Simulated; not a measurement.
Results of a calculation; reference values are marked as such.
Zr4+, 36 electrons, occupied as [Ar] 3d9 4s2 4p6 5s1 (not the ground configuration).

Code: a radial shooting solver on a logarithmic mesh with Libxc functionals. Model: scalar-relativistic Kohn-Sham, r2SCAN, spin-unpolarised, spherical densities, finite nucleus; meta-GGA in the generalised Kohn-Sham scheme; Fermi nuclear charge, rms radius 4.2694 fm.

Energy parts (eV):
part                       energy
total                  -97660.140
kinetic                100433.080
electron-nucleus      -232842.637
Hartree                 37787.926
exchange-correlation    -3038.509

Orbitals (lengths in bohr, moments of r in powers of bohr; <r^-3> diverges for s and p1/2; r(max) is where P^2 peaks):
[
 {"orbital": "1s", "occ.": "2", "eigenvalue (eV)": "-17941.19", "<r^-3>": "-", "<r^2>": "0.001854", "r(max)": "0.02414"},
 {"orbital": "2s", "occ.": "2", "eigenvalue (eV)": "-2564.056", "<r^-3>": "-", "<r^2>": "0.03111", "r(max)": "0.1369"},
 {"orbital": "2p", "occ.": "6", "eigenvalue (eV)": "-2292.485", "<r^-3>": "2154", "<r^2>": "0.02454", "r(max)": "0.1095"},
 {"orbital": "3s", "occ.": "2", "eigenvalue (eV)": "-481.5283", "<r^-3>": "-", "<r^2>": "0.2355", "r(max)": "0.4056"},
 {"orbital": "3p", "occ.": "6", "eigenvalue (eV)": "-391.9632", "<r^-3>": "355.9", "<r^2>": "0.2421", "r(max)": "0.3995"},
 {"orbital": "3d", "occ.": "9", "eigenvalue (eV)": "-246.3923", "<r^-3>": "46.72", "<r^2>": "0.2355", "r(max)": "0.3445"},
 {"orbital": "4s", "occ.": "2", "eigenvalue (eV)": "-107.5860", "<r^-3>": "-", "<r^2>": "1.490", "r(max)": "1.042"},
 {"orbital": "4p", "occ.": "6", "eigenvalue (eV)": "-82.8310", "<r^-3>": "54.57", "<r^2>": "1.790", "r(max)": "1.121"},
 {"orbital": "4d", "occ.": "0", "eigenvalue (eV)": "-46.6024", "<r^-3>": "5.031", "<r^2>": "2.856", "r(max)": "1.331"},
 {"orbital": "5s", "occ.": "1", "eigenvalue (eV)": "-36.1564", "<r^-3>": "-", "<r^2>": "7.738", "r(max)": "2.489"},
 {"orbital": "5p", "occ.": "0", "eigenvalue (eV)": "-29.3995", "<r^-3>": "11.14", "<r^2>": "9.423", "r(max)": "2.761"}
]

The highest occupied level is 5s at -36.156 eV. The configuration is held as typed, so some empty levels lie below it. Summed over all electrons, <r^2> = 25.71 bohr^2, which gives a Langevin (diamagnetic) susceptibility term of -20.4 x 10^-6 cm^3/mol.

The calculation behind this took 0.13 s of wall time on one thread (processor not recorded).
